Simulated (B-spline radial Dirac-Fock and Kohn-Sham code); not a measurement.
X-ray emission lines of Th⁴¹⁺

System: thorium as Th⁴¹⁺, configuration 1s2 2s2 2p6 3s2 3p6 3d10 4s2 4p6 4d10 4f3.

The run's input, task.json:

```json
{"items": [{
  "Z": 90,
  "q": 41,
  "cfg": [[1, 0, 2], [2, 0, 2], [2, 1, 6], [3, 0, 2], [3, 1, 6], [3, 2, 10], [4, 0, 2], [4, 1, 6], [4, 2, 10], [4, 3, 3]],
  "A": 232,
  "rrms": 5.7848,
  "do": ["binding"]
}]}
```

Run with: `python xray_run.py task.json out`

Level of theory: relaxed Dirac-Fock hole states (ΔSCF) with Breit and QED corrections and a finite nucleus; a radial finite-basis atomic code. A line energy is the difference of two single-hole energies; the list is a selection of electric-dipole transitions between resolved j subshells. Electron correlation is not included.

| line | energy (eV) | wavelength (Å) |
| --- | --- | --- |
| Kβ2' | 108898.0 | 0.11385 |
| Kβ2'' | 108661.5 | 0.11410 |
| Kβ1 | 105628.7 | 0.11738 |
| Kβ3 | 104833.9 | 0.11827 |
| Kα1 | 93345.7 | 0.13282 |
| Kα2 | 89953.1 | 0.13783 |
| Lγ3 | 19729.6 | 0.62842 |
| Lγ2 | 19493.2 | 0.63604 |
| Lγ1 | 19198.8 | 0.64579 |
| Lγ5 | 18549.5 | 0.66840 |
| Lβ3 | 16460.3 | 0.75323 |
| Lβ1 | 16226.2 | 0.76410 |
| Lβ2 | 15852.7 | 0.78210 |
| Lβ15 | 15806.2 | 0.78440 |
| Lβ4 | 15665.5 | 0.79145 |
| Lβ6 | 15156.9 | 0.81800 |
| Lη | 14530.1 | 0.85329 |
| Lα1 | 12994.4 | 0.95414 |
| Lα2 | 12833.6 | 0.96609 |
| Lℓ | 11137.5 | 1.1132 |

Values without a named source are computed, but for edge energies of neutral atoms, which are taken from tables.
